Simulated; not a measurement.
C3H8BN, SMILES `C/C=C\BN`. The species carries charge 0 and has multiplicity 1.

```json
{"atom": "C1", "x (Å)": "-0.2730", "y (Å)": "-2.0061", "z (Å)": "-0.2908"}
{"atom": "C2", "x (Å)": "0.7469", "y (Å)": "-0.9703", "z (Å)": "-0.6115"}
{"atom": "C3", "x (Å)": "0.6996", "y (Å)": "0.3321", "z (Å)": "-0.3041"}
{"atom": "B4", "x (Å)": "-0.4322", "y (Å)": "1.0630", "z (Å)": "0.4584"}
{"atom": "N5", "x (Å)": "-0.3294", "y (Å)": "2.4313", "z (Å)": "0.7097"}
{"atom": "H6", "x (Å)": "-1.1247", "y (Å)": "-1.5960", "z (Å)": "0.2492"}
{"atom": "H7", "x (Å)": "0.1716", "y (Å)": "-2.8050", "z (Å)": "0.3122"}
{"atom": "H8", "x (Å)": "-0.6360", "y (Å)": "-2.4810", "z (Å)": "-1.2084"}
{"atom": "H9", "x (Å)": "1.6149", "y (Å)": "-1.3442", "z (Å)": "-1.1558"}
{"atom": "H10", "x (Å)": "1.5571", "y (Å)": "0.9227", "z (Å)": "-0.6331"}
{"atom": "H11", "x (Å)": "-1.4192", "y (Å)": "0.5106", "z (Å)": "0.8570"}
{"atom": "H12", "x (Å)": "0.4570", "y (Å)": "2.9875", "z (Å)": "0.4174"}
{"atom": "H13", "x (Å)": "-1.0327", "y (Å)": "2.9554", "z (Å)": "1.1995"}
```

(1) List the harmonic frequencies (cm⁻¹, unscaled) at PBE0-D4/def2-TZVP. (Estimate.)

(2) Is this a minimum?

(3) Give the ideal-gas thermochemistry at 298.15 K and 1 bar (rigid rotor, harmonic oscillator; point group Cs, symmetry number 1).

## Answers

(1) The calculation gave: 89, 182, 203, 312, 346, 561, 567, 618, 758, 828, 921, 945, 997, 1024, 1073, 1099, 1179, 1259, 1342, 1395, 1454, 1474, 1475, 1641, 1701, 2595, 3038, 3086, 3097, 3126, 3162, 3615, 3716.

(2) Yes, all 33 modes are real.

(3) Zero-point energy 292.4 kJ/mol; H(298) − E = 311.8 kJ/mol; entropy 325.0 J/(mol·K), of which translation 161.6, rotation 107.9, vibration 55.4; G(298) − E = 214.9 kJ/mol. Modes under 100 cm⁻¹ are hindered rotations or soft bends, so the harmonic entropy is rough.

Wall times of runs on this molecule (13 atoms): PBE0-D4/def2-TZVP relaxation, 19 s; PBE0-D4/def2-TZVP vibrational analysis, 3.4 min. They ran on 4 threads of Intel Xeon Platinum 8488C. The hosts were shared, and the program was a development build.
